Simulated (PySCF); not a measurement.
Computed magnetic data of one metal complex (SC-NEVPT2 in the d shell, PySCF, with spin-orbit coupling):

| T / K | χT / cm³ K mol⁻¹ | μeff / μB |
| --- | --- | --- |
| 2 | 2.537 | 4.50 |
| 5 | 2.852 | 4.78 |
| 10 | 2.940 | 4.85 |
| 20 | 2.967 | 4.87 |
| 30 | 2.972 | 4.88 |
| 50 | 2.976 | 4.88 |
| 75 | 2.978 | 4.88 |
| 100 | 2.979 | 4.88 |
| 150 | 2.982 | 4.88 |
| 200 | 2.984 | 4.88 |
| 250 | 2.986 | 4.89 |
| 300 | 2.988 | 4.89 |

Powder magnetisation at 2 K: 1.07 μB at 0.5 T, 1.84 μB at 1 T, 2.69 μB at 2 T, 3.14 μB at 3 T, 3.61 μB at 5 T, 3.80 μB at 7 T.

Q: Which of these complexes, all computed at model or optimised geometries, gave the data?
A. [Cr(CN)5]3- (d4, trigonal bipyramidal)
B. [CoF4]- (d6, tetrahedral)
C. [Mn(H2O)4]3+ (d4, tetrahedral)
D. [Cr(NCO)4]2- (d4, nearly square planar)

A: D. [Cr(NCO)4]2- (d4, nearly square planar) has NEVPT2: 2S+1 = 5, 4.89 μB at 300 K, 4.85 μB at 10 K, 3.80 μB at 7 T. The others: [Mn(H2O)4]3+ (d4, tetrahedral) has NEVPT2: 2S+1 = 5, 4.79 μB at 300 K, 4.72 μB at 10 K, 3.61 μB at 7 T; [Cr(CN)5]3- (d4, trigonal bipyramidal) has NEVPT2: 2S+1 = 5, 4.89 μB at 300 K, 4.87 μB at 10 K, 3.86 μB at 7 T; [CoF4]- (d6, tetrahedral) has NEVPT2: 2S+1 = 5, 5.08 μB at 300 K, 4.04 μB at 10 K, 2.26 μB at 7 T.

Time and hardware: 4 timed runs behind this (inputs of 5 to 13 atoms) took 7.1 to 51 s of wall time each, on one thread of various Arm Neoverse and Intel Xeon processors. The hosts were shared, so the times are rough.
